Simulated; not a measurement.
One change: `F[SiH2][CH2][GeH3]` becomes `C[SiH2]C[SiH2]F`.

PBE0-D4/def2-TZVP geometries, multiplicity 1. Each molecule was computed in one conformer, which needn't be the lowest.

Scalar relativity is left out up to krypton.

```tsv
property	`F[SiH2][CH2][GeH3]`
LUMO energy (PBE0/def2-TZVPP) / eV	0.06
HOMO energy (PBE0/def2-TZVPP) / eV	-8.91
HOMO–LUMO gap (B3LYP/def2-TZVPP) / eV	8.52
HOMO–LUMO gap (PBE/def2-TZVPP) / eV	6.81
HOMO energy (ωB97M-V/def2-TZVPP) / eV	-11.10
HOMO energy (B3LYP/def2-TZVPP) / eV	-8.68
```

Q: Give the same properties after the change, and the shifts. (An estimate is asked.)

A: The calculation gave: 
```csv
property,`C[SiH2]C[SiH2]F`,shift
LUMO energy (PBE0/def2-TZVPP) / eV,0.32,0.26
HOMO energy (PBE0/def2-TZVPP) / eV,-8.65,0.26
HOMO–LUMO gap (B3LYP/def2-TZVPP) / eV,8.55,0.03
HOMO–LUMO gap (PBE/def2-TZVPP) / eV,6.81,0.00
HOMO energy (ωB97M-V/def2-TZVPP) / eV,-10.85,0.25
HOMO energy (B3LYP/def2-TZVPP) / eV,-8.46,0.22
```

B3LYP here is the variant with VWN-RPA as its local correlation; programs differ in this.

Positive LUMOs are unbound, so they and the gaps depend on the basis.

Wall-clock times of runs on species here (11 to 14 atoms): PBE0-D4/def2-TZVPP single point (2 runs), 2.7 to 4.7 s each; PBE0-D4/def2-TZVP vibrational analysis, 2.2 min. They ran on 4 threads of Arm Neoverse V1 (where recorded). Some hosts were shared with other jobs. The program was a development build.
